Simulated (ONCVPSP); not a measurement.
Building the ONCV potential for silver (PBE, fully relativistic).

ONCVPSP 4.0.1 was run on this input:

```
# ATOM AND REFERENCE CONFIGURATION
# atsym  z   nc   nv     iexc    psfile
  Ag 47.00    8    2        4      upf
#
#   n    l    f
    1    0    2.00
    2    0    2.00
    2    1    6.00
    3    0    2.00
    3    1    6.00
    3    2   10.00
    4    0    2.00
    4    1    6.00
    4    2   10.00
    5    0    1.00
#
# PSEUDOPOTENTIAL AND OPTIMIZATION
# lmax
    2
#
#   l,   rc,      ep,       ncon, nbas, qcut
    0    2.20    0.00    4    7    2.50
    1    1.75    0.30    3    8    3.70
    2    1.85    0.00    4    9    8.30
#
# LOCAL POTENTIAL
# lloc, lpopt,  rc(5),   dvloc0
    1    5    1.75    0.00
#
# VANDERBILT-KLEINMAN-BYLANDER PROJECTORs
# l, nproj, debl
    0    3    0.70
    1    0    0.80
    2    2    3.80
#
# MODEL CORE CHARGE
# icmod, fcfact, rcfact
    3    3.50    1.40
#
# LOG DERIVATIVE ANALYSIS
# epsh1, epsh2, depsh
   -2.00    5.00    0.02
#
# OUTPUT GRID
# rlmax, drl
    6.00    0.01
#
# TEST CONFIGURATIONS
# ncnf
    4
# nvcnf
#   n    l    f
    2
    4    2   10.00
    5    0    0.00
#
    2
    4    2    9.00
    5    0    0.00
#
    2
    4    2    8.00
    5    0    0.00
#
    2
    4    2   10.00
    5    0    0.50
#
```

Command:

```bash
oncvpspr.x < Ag.dat > Ag.out
```

Resulting log (shortened: citation, most of the input echo, consistency checks and plot data are left out):

```
ONCVPSP  (Optimized Norm-Conservinng Vanderbilt PSeudopotential)
relativistic version 4.0.1

#   n    l    f        energy (Ha)
    1    0    2.00    -9.3032983D+02
    2    0    2.00    -1.3694141D+02
    2    1    6.00    -1.2081130D+02    -1.2725449D+02
    3    0    2.00    -2.5106365D+01
    3    1    6.00    -2.0116684D+01    -2.1253778D+01
    3    2   10.00    -1.3069780D+01    -1.3298753D+01
    4    0    2.00    -3.4909959D+00
    4    1    6.00    -2.0932416D+00    -2.2800832D+00
    4    2   10.00    -2.6553400D-01    -2.8599347D-01
    5    0    1.00    -1.6192100D-01

Reference configufation results
  iterations    31
  all-electron total energy (Ha)   -5.31724063D+03

Begin loop to  construct optimized pseudo wave functions
and semi-local pseudopoentials for all angular momenta

   Wellstate for l =  0  n =  6 kap= -1
     eigenvalue =   0.5381
     asymptotic potential =   1.0381
     half-point radius =  5.1269

   Wellstate for l =  0  n =  7 kap= -1
     eigenvalue =   1.2381
     asymptotic potential =   1.7381
     half-point radius =  5.5328

Calculating optimized projector #   1

 for l=   0

    Fraction of norm inside rc  0.227686
    Optimizing pswf for qcut=   2.50 a_B^-1,  ecut=   3.12 Ha
    Residual kinetic energy error=  3.69D-03 Ha

    Energy error per electron        Cutoff
         Ha          eV             Ha
         0.01000     0.27211        2.34
         0.00100     0.02721        6.42
         0.00010     0.00272       18.51
         0.00001     0.00027       23.20

Calculating optimized projector #   2

 for l=   0

    Fraction of norm inside rc  0.188158
    Optimizing pswf for qcut=   2.50 a_B^-1,  ecut=   3.12 Ha
    Residual kinetic energy error=  9.58D-03 Ha

    Energy error per electron        Cutoff
         Ha          eV             Ha
         0.01000     0.27211        3.09
         0.00100     0.02721       14.77
         0.00010     0.00272       32.71
         0.00001     0.00027       38.38

Calculating optimized projector #   3

 for l=   0

    Fraction of norm inside rc  0.124203
    Optimizing pswf for qcut=   2.50 a_B^-1,  ecut=   3.12 Ha
    Residual kinetic energy error=  2.82D-02 Ha

    Energy error per electron        Cutoff
         Ha          eV             Ha
         0.01000     0.27211        3.81
         0.00100     0.02721       10.25
         0.00010     0.00272       40.64
         0.00001     0.00027       50.25

   Wellstate for l =  1  n =  5 kap= -2
     eigenvalue =   0.3000
     asymptotic potential =   0.8000
     half-point radius =  3.3142

Calculating optimized projector #   1

 for l=   1

    Fraction of norm inside rc  0.103358
    Optimizing pswf for qcut=   3.71 a_B^-1,  ecut=   6.86 Ha
    Residual kinetic energy error=  3.74D-02 Ha

    Energy error per electron        Cutoff
         Ha          eV             Ha
         0.01000     0.27211       32.44
         0.00100     0.02721       83.47
         0.00010     0.00272       97.97
         0.00001     0.00027      151.03

   Wellstate for l =  1  n =  5 kap=  1
     eigenvalue =   0.3000

Calculating optimized projector #   1

 for l=   1

    Fraction of norm inside rc  0.112169
    Optimizing pswf for qcut=   3.71 a_B^-1,  ecut=   6.86 Ha
    Residual kinetic energy error=  2.42D-02 Ha

    Energy error per electron        Cutoff
         Ha          eV             Ha
         0.01000     0.27211       19.68
         0.00100     0.02721       80.89
         0.00010     0.00272       94.42
         0.00001     0.00027      141.58

   Wellstate for l =  2  n =  6 kap= -3
     eigenvalue =   3.5345
     asymptotic potential =   4.0345
     half-point radius =  2.9369

Calculating optimized projector #   1

 for l=   2

    Fraction of norm inside rc  0.789189
    Optimizing pswf for qcut=   8.31 a_B^-1,  ecut=  34.51 Ha
    Residual kinetic energy error=  1.17D-06 Ha

    Energy error per electron        Cutoff
         Ha          eV             Ha
         0.01000     0.27211       20.36
         0.00100     0.02721       25.08
         0.00010     0.00272       28.78
         0.00001     0.00027       31.80

Calculating optimized projector #   2

 for l=   2

    Fraction of norm inside rc  0.226778
    Optimizing pswf for qcut=   8.31 a_B^-1,  ecut=  34.51 Ha
    Residual kinetic energy error=  1.37D-05 Ha

    Energy error per electron        Cutoff
         Ha          eV             Ha
         0.01000     0.27211       23.13
         0.00100     0.02721       27.87
         0.00010     0.00272       31.44
         0.00001     0.00027       36.00

   Wellstate for l =  2  n =  6 kap=  2
     eigenvalue =   3.5140

Calculating optimized projector #   1

 for l=   2

    Fraction of norm inside rc  0.801055
    Optimizing pswf for qcut=   8.31 a_B^-1,  ecut=  34.51 Ha
    Residual kinetic energy error=  1.29D-06 Ha

    Energy error per electron        Cutoff
         Ha          eV             Ha
         0.01000     0.27211       20.56
         0.00100     0.02721       25.22
         0.00010     0.00272       28.90
         0.00001     0.00027       31.93

Calculating optimized projector #   2

 for l=   2

    Fraction of norm inside rc  0.230133
    Optimizing pswf for qcut=   8.31 a_B^-1,  ecut=  34.51 Ha
    Residual kinetic energy error=  1.53D-05 Ha

    Energy error per electron        Cutoff
         Ha          eV             Ha
         0.01000     0.27211       23.30
         0.00100     0.02721       28.04
         0.00010     0.00272       31.60
         0.00001     0.00027       36.31

Construct Vanderbilt / Kleinmman-Bylander projectors

B matrix Hermiticity error, ll=  0  kap= -1
   1   2    2.8439D-05
   1   3   -5.5087D-05
   2   3    2.9742D-05

  Orthonormal projector coefficients -2.7189E+01 -9.0213E+00  4.6377E+00

B matrix Hermiticity error, ll=  2  kap= -3
   1   2   -4.1840D-04

  Orthonormal projector coefficients -7.2647E+00 -4.8498E+00

B matrix Hermiticity error, ll=  2  kap=  2
   1   2   -4.2800D-04

  Orthonormal projector coefficients -7.3479E+00 -4.8508E+00

 Orthonormal scalar projector coefficients, l =  1

 Orthonormal spin-orbit projector coefficients, l =  1

 Orthonormal scalar projector coefficients, l =  2
 -7.2979E+00 -4.8501E+00 -1.2477E-04 -1.3014E-05

 Orthonormal spin-orbit projector coefficients, l =  2
  4.3509E-02 -1.6125E-02  9.9148E-03 -3.6721E-03

Model core correction analysis
  based on d2Exc/dn_idn_j

d2excae - all-electron derivatives

   -1.506086D-02   -5.954896D-03
   -5.954293D-03   -2.380612D-02

d2excps - pseudofunction derivatives with no core correction

   -2.831461D-02   -8.319848D-03
   -8.318170D-03   -2.982114D-02

rms 2nd derivative error    7.466982E-03

rmatch, rhocmatch    1.0666    7.5678

Teter function model core charge with specified parameters

d2excps - pseudofunction derivatives with core correction

   -2.115365D-02   -8.033505D-03
   -8.031922D-03   -2.957812D-02

rms 2nd derivative error    4.446213E-03

Pseudoatom total energy  -37.429853

Diagnostic tests using Vanderbilt-Kleinman-Bylander pseudopotentials
  relativistic with J = L +/- 1/2 projectors

   l  kap   rcore       rmatch      e in        delta e    norm test   slope test

   0  -1   2.2127823   2.2799671  -0.1619210  -0.0000005   1.0000192   1.0000164
   0  -1   2.2127823   2.2799671   0.5380790   0.0000025   1.0001140   1.0001140
   0  -1   2.2127823   2.2799671   1.2380790   0.0000012   1.0001642   1.0001642

   1  -2   1.7523362   1.8055409   0.3000000  -0.0602989   0.9737507   0.9737507
run_diag_r: lschvkbbe ERROR   1   1   1  60  2.76296217E-01  3.53925839E-01
   1   1   1.7523362   1.8055409   0.2762962   0.0776296   1.0307731   0.9880486

   2  -3   1.8603611   1.9168456  -0.2655340  -0.0000035   1.0001443   1.0001610
   2   2   1.8603611   1.9168456  -0.2859935   0.0000002   1.0001554   1.0001507
   2  -3   1.8603611   1.9168456   3.5344660   0.0000645   1.0000868   1.0000868
   2   2   1.8603611   1.9168456   3.5246142   0.0000655   1.0000865   1.0000865

Diagnostic tests using Vanderbilt-Kleinman-Bylander pseudopotentials
  relativistic with scalar and spin-orbit non-local projectors

   l  kap   rcore       rmatch      e in        delta e    norm test   slope test

   0  -1   2.2127823   2.2799671  -0.1619210  -0.0000005   1.0000192   1.0000164
   0  -1   2.2127823   2.2799671   0.5380790   0.0000025   1.0001140   1.0001140
   0  -1   2.2127823   2.2799671   1.2380790   0.0000012   1.0001642   1.0001642

   1  -2   1.7523362   1.8055409   0.3000000  -0.0602989   0.9737507   0.9737507
run_diag_r: lschvkbbe ERROR   1   1   1  60  2.76296217E-01  3.53925839E-01
   1   1   1.7523362   1.8055409   0.2762962   0.0776296   1.0307731   0.9880486

   2  -3   1.8603611   1.9168456  -0.2655340  -0.0000012   1.0001424   1.0001629
   2   2   1.8603611   1.9168456  -0.2859935   0.0000026   1.0001534   1.0001524
   2  -3   1.8603611   1.9168456   3.5344660   0.0000660   1.0000875   1.0000875
   2   2   1.8603611   1.9168456   3.5246142   0.0000668   1.0000872   1.0000872

Ghost test for J = L + 1/2

 Testing for bound ghosts
   n   l    E NL Schr. Eq   E Basis Diag.   E Cutoff

       0                       -2.823997     53.11  WARNING - GHOST(-)
   1   0       -0.161921       -0.147480     53.11

   3   2       -0.265537       -0.264527    128.21

 Testing for highly-localized positive-energy ghosts
       l    <radius>/rc     E Basis Diag.   E Cutoff

       0        0.858700        0.295302     53.11  WARNING - GHOST(+)

Ghost test for J = L - 1/2

 Testing for bound ghosts
   n   l    E NL Schr. Eq   E Basis Diag.   E Cutoff

       0                       -2.823997     53.11  WARNING - GHOST(-)
   1   0       -0.161921       -0.147480     53.11

   3   2       -0.285993       -0.285120    128.21

 Testing for highly-localized positive-energy ghosts
       l    <radius>/rc     E Basis Diag.   E Cutoff

       0        0.858700        0.295302     53.11  WARNING - GHOST(+)

Test configuration 0

   n   l kap    f        eae           eps        diff
   1   0  -1  2.0000 -930.32982997
   2   0  -1  2.0000 -136.94141472
   2   1  -2  4.0000 -120.81130038
   2   1   1  2.0000 -127.25449050
   3   0  -1  2.0000  -25.10636520
   3   1  -2  4.0000  -20.11668444
   3   1   1  2.0000  -21.25377840
   3   2  -3  6.0000  -13.06977990
   3   2   2  4.0000  -13.29875322
   4   0  -1  2.0000   -3.49099593
   4   1  -2  4.0000   -2.09324157
   4   1   1  2.0000   -2.28008322
   4   2  -3  6.0000   -0.26553400   -0.26553749   -3.49E-06
   4   2   2  4.0000   -0.28599347   -0.28599325    2.13E-07
   5   0  -1  1.0000   -0.16192100   -0.16192148   -4.80E-07

    Total energies and differences
      AE_ref= -5.31724063E+03  AE_tst= -5.31724063E+03  dif=  0.00E+00
      PS_ref= -3.74298535E+01  PS_tst= -3.74298535E+01  dif= -1.46E-12
      PSP excitation error=  1.46E-12

Test configuration 1

   n   l kap    f        eae           eps        diff
   1   0  -1  2.0000 -930.63116991
   2   0  -1  2.0000 -137.23845923
   2   1  -2  4.0000 -121.10854583
   2   1   1  2.0000 -127.55183675
   3   0  -1  2.0000  -25.40473573
   3   1  -2  4.0000  -20.41505498
   3   1   1  2.0000  -21.55211595
   3   2  -3  6.0000  -13.36778839
   3   2   2  4.0000  -13.59674396
   4   0  -1  2.0000   -3.79316617
   4   1  -2  4.0000   -2.39671040
   4   1   1  2.0000   -2.58315556
   4   2  -3  6.0000   -0.56647299   -0.56505414    1.42E-03
   4   2   2  4.0000   -0.58728453   -0.58582783    1.46E-03
   5   0  -1  0.0000   -0.41474370   -0.41474370    0.00E+00

    Total energies and differences
      AE_ref= -5.31724063E+03  AE_tst= -5.31695547E+03  dif=  2.85E-01
      PS_ref= -3.74298535E+01  PS_tst= -3.71447592E+01  dif=  2.85E-01
      PSP excitation error=  6.04E-05

Test configuration 2

psatom_r: WARNING lschvkbb convergence error n,l,kap,iter=   1   0  -1

1
ea(ii),et,emin,emax -6.966032E-01 -7.142321E-01 -7.142321E-01 -7.142321E-01
run_config_r: WARNING for fully non-local PS atom,
 WARNING no output for configuration 3

Test configuration 3

psatom_r: WARNING lschvkbb convergence error n,l,kap,iter=   1   0  -1

ea(ii),et,emin,emax -5.948439E-01 -6.263151E-01 -6.263151E-01 -6.263151E-01
run_config_r: WARNING for fully non-local PS atom,
 WARNING no output for configuration 4

Test configuration 4

   n   l kap    f        eae           eps        diff
   1   0  -1  2.0000 -930.47358380
   2   0  -1  2.0000 -137.08327145
   2   1  -2  4.0000 -120.95324584
   2   1   1  2.0000 -127.39648032
   3   0  -1  2.0000  -25.24884641
   3   1  -2  4.0000  -20.25916636
   3   1   1  2.0000  -21.39624385
   3   2  -3  6.0000  -13.21209667
   3   2   2  4.0000  -13.44106152
   4   0  -1  2.0000   -3.63532343
   4   1  -2  4.0000   -2.23822795
   4   1   1  2.0000   -2.42486798
   4   2  -3  6.0000   -0.40964547   -0.40905573    5.90E-04
   4   2   2  4.0000   -0.43026214   -0.42965244    6.10E-04
   5   0  -1  0.5000   -0.28355030   -0.28351670    3.36E-05

    Total energies and differences
      AE_ref= -5.31724063E+03  AE_tst= -5.31712972E+03  dif=  1.11E-01
      PS_ref= -3.74298535E+01  PS_tst= -3.73189501E+01  dif=  1.11E-01
      PSP excitation error=  3.40E-06
```

Note: ghosts flagged at negative energy: s at -76.8 eV; GHOST(+) flagged for s at 8.0 eV. A true bound ghost makes a file unfit for plane-wave use.

The run took about 7.3 s on one core of a shared server CPU.
